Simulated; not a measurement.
Relaxation of C2H11NSi2 (16 atoms, charge 0, multiplicity 1), to a largest force component of 0.02 eV/Å in at most 40 steps.

Method: UKS revPBE/STO-3G.

```xyz
16
Properties=species:S:1:pos:R:3
C 0.301 -2.440 -0.118
Si 1.269 -0.884 0.116
N 0.611 0.439 -0.786
C -0.625 1.042 -0.655
Si -0.963 2.088 0.856
H 0.672 -3.230 0.415
H 0.228 -2.672 -1.183
H -0.734 -2.232 0.218
H 2.651 -1.077 -0.341
H 1.308 -0.486 1.564
H 0.812 0.248 -1.736
H -1.450 0.261 -0.696
H -0.899 1.710 -1.535
H -0.931 1.285 2.129
H 0.036 3.176 0.963
H -2.310 2.748 0.833
```

**Question.** Where does it end, and by what steps?

**Answer.** It converged. Limits of this set-up: minimal basis. After 9 steps the energy has fallen by 0.929 eV; N3 moved furthest, 0.29 Å.

```tsv
step	energy less start (eV)	largest force component (eV/Å)	accepted
0	0.0000	5.442	yes
1	-0.7770	1.650	yes
2	-0.8692	0.663	yes
3	-0.9026	0.316	yes
4	-0.9202	0.368	yes
5	-0.9257	0.095	yes
6	-0.9273	0.053	yes
7	-0.9281	0.041	yes
8	-0.9284	0.027	yes
9	-0.9285	0.010	yes
```

```xyz
16
Properties=species:S:1:pos:R:3
C 0.210 -2.348 -0.026
Si 1.310 -0.805 0.085
N 0.798 0.624 -0.899
C -0.657 1.062 -0.720
Si -0.980 1.987 0.919
H 0.645 -3.170 0.572
H 0.112 -2.711 -1.066
H -0.808 -2.160 0.361
H 2.647 -1.147 -0.391
H 1.380 -0.380 1.479
H 0.857 0.318 -1.920
H -1.403 0.232 -0.831
H -0.880 1.771 -1.549
H -0.983 1.070 2.052
H 0.024 3.019 1.141
H -2.294 2.615 0.838
```

Run time: 54 s on 1 thread of Arm Neoverse V1, with other jobs on the host, peak memory 0.16 GiB.
